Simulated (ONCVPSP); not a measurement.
**LDA (Perdew-Zunger) ONCV dataset for radium, scalar-relativistic all-electron reference.**

```json
{"Element": "radium (Ra)", "Generator": "ONCVPSP 4.0.1", "Type": "optimised norm-conserving Vanderbilt (ONCV)", "Functional": "LDA (Perdew-Zunger)", "Relativity": "scalar-relativistic", "Frozen core": "[Xe] 4f14 5d10", "Valence charge": "10", "Reference configuration": "6s2 6p6 7s1 7p1", "Partial waves": "6s+7s: rc 3.05 bohr, ncon 4, nbas 9, qcut 4.5 1/bohr, 2 projectors; 6p+7p: rc 2.85 bohr, ncon 3, nbas 6, qcut 5.2 1/bohr, 3 projectors, debl 1.3 Ha; d scattering state at 0.26 Ha: rc 2.80 bohr, ncon 4, nbas 8, qcut 3.5 1/bohr, 2 projectors, debl 2.9 Ha", "Local potential": "polynomial inside 2.80 bohr (lpopt 5, dvloc0 6 Ha)", "Core correction": "Teter function, fcfact 3.5, rcfact 1.7"}
```

In the d channel the program set the typed energies aside and used 0.050, 2.950 Ha.

All-electron outer shells of the reference configuration (LDA (Perdew-Zunger), scalar-relativistic, ld1.x):

```json
{"shell": "5d", "level (eV)": "-70.66", "outermost node (bohr)": "0.46", "outermost maximum (bohr)": "0.88"}
{"shell": "6s", "level (eV)": "-36.57", "outermost node (bohr)": "0.86", "outermost maximum (bohr)": "1.51"}
{"shell": "6p", "level (eV)": "-18.04", "outermost node (bohr)": "0.98", "outermost maximum (bohr)": "1.84"}
{"shell": "7s", "level (eV)": "-4.20", "outermost node (bohr)": "1.99", "outermost maximum (bohr)": "3.95"}
{"shell": "7p", "level (eV)": "-1.66", "outermost node (bohr)": "2.54", "outermost maximum (bohr)": "5.60"}
```

What the tests gave:

```json
{"Cutoffs needed": "7.7 Ha and 9.8 Ha (the cutoffs (Ha) at which the residual kinetic energy of the hardest occupied pseudo-wave falls to 1 and 0.1 mHa per electron)", "Ghost test": "no bound ghost flagged; no localised positive-energy state flagged", "Largest excitation error": "-15 meV (all-electron minus pseudo) for 6s2 6p6 6d1 7s0 7p0, out of 4 test configurations", "rms error of d²Exc/dni dnj": "5.15 mHa without and 1.21 mHa with the model core"}
```

Generation and tests took about 6.1 s on one core of a shared server CPU.
